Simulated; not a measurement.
The gradient vanishes at this geometry of SiCl2(CH3)2 (point group C2v).

```xyz
11

Si     0.4535     0.0000     0.4230
Cl     0.2086     0.0000     2.4678
Cl     2.4763     0.0000     0.0365
C     -0.2792     1.5574    -0.2604
H     -0.1388     1.5990    -1.3433
H     -1.3495     1.5995    -0.0441
H      0.1981     2.4326     0.1841
C     -0.2792    -1.5574    -0.2604
H     -0.1388    -1.5990    -1.3433
H      0.1981    -2.4326     0.1841
H     -1.3495    -1.5995    -0.0441
```
Charge 0, spin multiplicity 1.

Minimum or saddle, according to PBE0/def2-TZVP, restricted as run?

Minimum. Modes (cm⁻¹): 157, 158, 167, 169, 217, 222, 237, 470, 550, 694, 704, 758 (the lowest ones).
